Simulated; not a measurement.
Results of a calculation; reference values are marked as such.
At+, 84 electrons, occupied as [Xe] 4f14 5d10 6p6 (not the ground configuration). Level of theory: Dirac Kohn-Sham, PBE, spin-unpolarised, spherical densities, finite nucleus; Fermi nuclear charge, rms radius 5.5391 fm (a radial shooting solver on a logarithmic mesh with Libxc functionals).

Normalised radial functions P(r) = r R(r) (large component), r in bohr:

| r | 6p1/2 |
|---|---|
| 0.001694 | 0.0092 |
| 0.002296 | 0.0126 |
| 0.003112 | 0.0176 |
| 0.004217 | 0.0247 |
| 0.00567 | 0.0346 |
| 0.007684 | 0.0486 |
| 0.01041 | 0.0672 |
| 0.01411 | 0.0897 |
| 0.01898 | 0.1120 |
| 0.02572 | 0.1269 |
| 0.03485 | 0.1189 |
| 0.04724 | 0.0698 |
| 0.06402 | -0.0258 |
| 0.08607 | -0.1330 |
| 0.1167 | -0.1768 |
| 0.1581 | -0.0708 |
| 0.2143 | 0.1453 |
| 0.2881 | 0.2537 |
| 0.3904 | 0.0703 |
| 0.5291 | -0.2739 |
| 0.7171 | -0.3763 |
| 0.9718 | -0.0369 |
| 1.307 | 0.4689 |
| 1.771 | 0.7658 |
| 2.4 | 0.6923 |
| 3.252 | 0.4042 |
| 4.373 | 0.1560 |
| 5.926 | 0.0351 |
| 8.032 | 0.0040 |

6p1/2: eigenvalue -18.475 eV, 4 radial nodes at r = 0.0596, 0.176, 0.416, 0.993 bohr, <r> = 2.22 bohr, 90 % of the charge inside 3.23 bohr.

Run time: the run behind this needed 0.15 s (wall time) on one thread (processor not recorded).
